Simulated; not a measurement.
Ideal-gas functions of CH4ClSSi (`C[SiH]([S])Cl`) radical at 298.15 K and 1 bar, from a frequency run at PBE0-D4/def2-TZVP.

Molar mass 111.65 g/mol, point group C1 (symmetry number 1), electronic degeneracy 2, moments of inertia 113.416, 219.364, 305.895 u Å². Harmonic wavenumbers (cm⁻¹, unscaled): 134, 162, 174, 218, 465, 554, 583, 685, 736, 839, 870, 1267, 1438, 1444, 2220, 3056, 3147, 3154.

Use S(trans) = R[1.5 ln M + 2.5 ln T − 1.1517]; rotational temperatures θ = 24.2544 K / I; S(rot) = R[ln(√π/σ · √(T³/θAθBθC)) + 1.5]; for each mode x = 1.438777 ν̃/T, S = R[x/(eˣ − 1) − ln(1 − e⁻ˣ)] and H = RT x/(eˣ − 1); 1 cm⁻¹ = 0.0119627 kJ/mol; R = 8.31446 J/(mol·K).

Problem. By hand: the entropy, in J/(mol·K).

Solution. Translation 167.7. Rotation: θ = 0.2139, 0.1106, 0.0793 K, giving 114.4. Vibration, mode by mode: 12.08, 10.57, 10.01, 8.27, 3.15, 2.24, 2.01, 1.36, 1.11, 0.74, 0.66, 0.13, 0.06, 0.06, 0.00, 0.00, 0.00, 0.00, in all 52.5. Electronic 5.8. Sum 340.4 J/(mol·K).

Problem. By hand: H − E and G − E in kJ/mol, counted from the electronic energy.

Solution. Zero-point energy ½ × 21146 × 0.0119627 = 126.5; thermal vibration 9.0; translation, rotation and pV give 4 RT = 9.9. H − E = 145.4 kJ/mol, and G − E = 145.4 − 298.15 × 340.4/1000 = 43.9 kJ/mol.

Vibration gives 15 % of the entropy, 12.1 J/(mol·K) of it from the mode under 150 cm⁻¹: soft modes count most, and the harmonic formula is weakest for them. The sum counts one conformer and one mirror image; others add a mixing term.

Wall-clock times of runs on this molecule (8 atoms): PBE0-D4/def2-TZVP relaxation, 25 s; PBE0-D4/def2-TZVP vibrational analysis, 81 s. They ran on 4 threads of Intel Xeon 6975P-C. The hosts were shared with other jobs. The program was a development build.
